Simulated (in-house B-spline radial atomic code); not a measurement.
## Binding energies in Fm2+

NIST's tabulated ground configuration is [Rn] 5f12; each binding energy is the energy of the ion with one electron taken from that subshell, relaxed, less that of the parent. Method: Dirac-Kohn-Sham PBE0, spherical fractional occupations, Fermi nucleus of rms radius 5.88517 fm. Calculated with a radial B-spline atomic code at the basis-set limit. Energies include first-order Breit, QED and recoil terms.

Caution: exact exchange at fractional occupations of open shells leaves self-interaction of up to several eV.

```
subshell  X-ray name  binding energy (eV)   -ε (eV)  relaxation (eV)
      1s           K               142269  142375.2           -777.7
      2s          L1              27535.9   27535.2           -142.6
   2p1/2          L2              26708.4   26656.6           -192.8
   2p3/2          L3              20886.8   20809.0           -151.9
      3s          M1               7171.9    7163.8            -39.3
   3p1/2          M2               6767.4    6754.6            -43.6
   3p3/2          M3               5399.4    5374.9            -40.0
   3d3/2          M4               4771.5    4733.2            -49.5
   3d5/2          M5               4509.5    4468.5            -48.6
      4s          N1               1940.4    1932.4            -16.1
   4p1/2          N2               1749.9    1741.3            -16.3
   4p3/2          N3               1378.6    1365.7            -16.3
   4d3/2          N4               1078.6    1063.9            -16.7
   4d5/2          N5               1012.9     997.1            -16.9
   4f5/2          N6                617.7     599.5            -18.1
   4f7/2          N7                599.7     581.0            -18.3
      5s          O1                464.6     458.6             -8.1
   5p1/2          O2                385.2     379.1             -7.9
   5p3/2          O3                289.8     282.1             -8.4
   5d3/2          O4                172.8     165.0             -8.0
   5d5/2          O5                158.7     150.6             -8.2
      6s          P1                83.17     77.57            -6.01
   6p1/2          P2                58.77     53.35            -5.71
   6p3/2          P3                 43.7     38.14            -5.64
      5f           -                28.39     20.95            -7.31
```

Relaxation = -ε minus the binding energy without Breit, QED and recoil terms. With a density functional, K lines can miss by some tenths of a per cent, more in light atoms.

Emission lines follow as differences of binding energies, with λ = 12398.42 eV·Å / E:

```json
{"line": "K-L3", "holes": "1s → 2p3/2", "energy (eV)": "121382.4", "wavelength (Å)": "0.10214"}
{"line": "K-L2", "holes": "1s → 2p1/2", "energy (eV)": "115560.8", "wavelength (Å)": "0.10729"}
{"line": "K-M3", "holes": "1s → 3p3/2", "energy (eV)": "136869.8", "wavelength (Å)": "0.090586"}
{"line": "L3-M5", "holes": "2p3/2 → 3d5/2", "energy (eV)": "16377.3", "wavelength (Å)": "0.75705"}
{"line": "L2-M4", "holes": "2p1/2 → 3d3/2", "energy (eV)": "21936.9", "wavelength (Å)": "0.56519"}
{"line": "L1-M3", "holes": "2s → 3p3/2", "energy (eV)": "22136.5", "wavelength (Å)": "0.56009"}
{"line": "L3-M1", "holes": "2p3/2 → 3s", "energy (eV)": "13714.9", "wavelength (Å)": "0.90401"}
{"line": "L2-N4", "holes": "2p1/2 → 4d3/2", "energy (eV)": "25629.8", "wavelength (Å)": "0.48375"}
{"line": "M5-N7", "holes": "3d5/2 → 4f7/2", "energy (eV)": "3909.8", "wavelength (Å)": "3.1711"}
{"line": "M4-N6", "holes": "3d3/2 → 4f5/2", "energy (eV)": "4153.8", "wavelength (Å)": "2.9848"}
```

Question: What screening constant σ does Moseley's law, E = (3/4)·13.6057 eV·(Z - σ)², need for K-L3?

Answer: σ = -9.07.

Moseley's non-relativistic formula needs a falling, then negative, screening constant for heavy elements, because relativity binds the 1s electron more strongly than the formula allows.

Question: What does it cost to remove both a 2s and a 2p3/2 electron?

Answer: 48754 eV, which is 331.2 eV more than the two single binding energies together.

Question: What does it cost to remove both a 2p3/2 and a 5s electron?

Answer: 21380 eV, which is 28.31 eV more than the two single binding energies together.

Question: What does it cost to remove both a 1s and a 3d3/2 electron?

Answer: 147200 eV, which is 158.2 eV more than the two single binding energies together.

Time and hardware: 38 timed runs behind this needed 1.3 to 1.9 s of wall time each (median 1.5 s), on one thread (processor not recorded).
